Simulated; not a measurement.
Reaction (formal exchange of groups at the Sn–Cl bond): `[CH3][SnH2][Cl]` + ethylene → `C=[CH][SnH2][CH3]` + HCl

Calculated with an electronic-structure code (gas phase, PBE0-D4/def2-TZVP geometries, no zero-point term in ΔE). CCSD(T)/CBS adds triple-zeta CCSD(T) − MP2 to the extrapolated MP2 energy (def2 sets, frozen cores). This one scheme is used for every species. Functionals use def2-TZVPP. HSE06 is defined as in plane-wave codes. def2 core potentials past Kr. For Sn outer-core shells are correlated without core-valence functions, which leaves a few kJ/mol of doubt a bond. Each species was taken in one conformer, which may not be the lowest.

`[CH3][SnH2][Cl]`:

Z-matrix (Å, degrees):
```
C
Sn 1 2.127
H 1 1.091 2 110.1
H 1 1.089 2 109.2 3 -120.2
H 1 1.089 2 109.3 3 120.2
Cl 2 2.342 1 105.7 3 179.3
H 2 1.705 1 113.6 3 64.1
H 2 1.705 1 113.7 3 -65.4
```

`C=C`:

```xyz
6

C    -0.226   -0.003   -0.622
C     0.226    0.003    0.622
H     0.229   -0.619   -1.390
H    -1.071    0.606   -0.923
H    -0.229    0.619    1.390
H     1.071   -0.606    0.923
```

`C=[CH][SnH2][CH3]`:

```xyz
12

C     0.869   -1.309    1.300
C     0.250   -0.166    1.572
Sn   -0.600    1.063    0.055
C    -0.248    0.125   -1.835
H     0.977   -1.683    0.285
H     1.300   -1.932    2.080
H     0.177    0.151    2.611
H    -2.281    1.247    0.331
H     0.118    2.618    0.097
H    -0.713   -0.861   -1.856
H     0.823    0.017   -2.006
H    -0.673    0.730   -2.636
```

HCl:

```xyz
2

Cl    0.156   -0.043   -0.619
H    -0.156    0.043    0.619
```

```json
{"level": "BLYP", "ΔE (eV)": "1.31"}
{"level": "HSE06", "ΔE (eV)": "1.27"}
{"level": "BHLYP", "ΔE (eV)": "1.37"}
{"level": "CCSD/def2-SVP", "ΔE (eV)": "1.22"}
```

Q: What does CCSD(T)/CBS give? (An estimate is asked.)

A: the program gave: +1.19 eV. The listed levels differ from it by 0.12, 0.08, 0.18, 0.03 eV.

Largest T1 diagnostic among the species: 0.012.

The D4 term adds −0.06 eV with B3LYP and −0.03 eV with PBE0; it sums over pairs of atoms, weighted by their polarisabilities, and B3LYP, whose exchange is more repulsive, gets the larger term. In def2-TZVPP, CCSD(T) changes the Hartree–Fock value by −0.35 eV (the triples alone add −0.04 eV) and MP2 changes it by −0.35 eV.

B3LYP here is the variant with VWN-RPA as its local correlation; programs differ in this.

CCSD(T)/CBS has its own doubt, a few kJ/mol and more with outer-core shells, so smaller differences from it don't rank the levels.

Wall-clock times of runs on species here (2 to 12 atoms): PBE0-D4/def2-TZVPP single point (4 runs), 0.2 to 2.1 s each; CCSD(T)/def2-SVP single point (4 runs), 0.1 to 4.2 s each; PBE0-D4/def2-TZVP relaxation (4 runs), 0.65 to 16 s each; CCSD(T)/def2-TZVPP single point (4 runs), 0.25 to 96 s each; PBE0-D4/def2-TZVP vibrational analysis (4 runs), 1.5 s to 1.9 min each. They ran on 2 to 4 threads of AMD EPYC 7R13 or Intel Xeon Platinum 8581C (where recorded). Some hosts were shared, and the program was a development build.
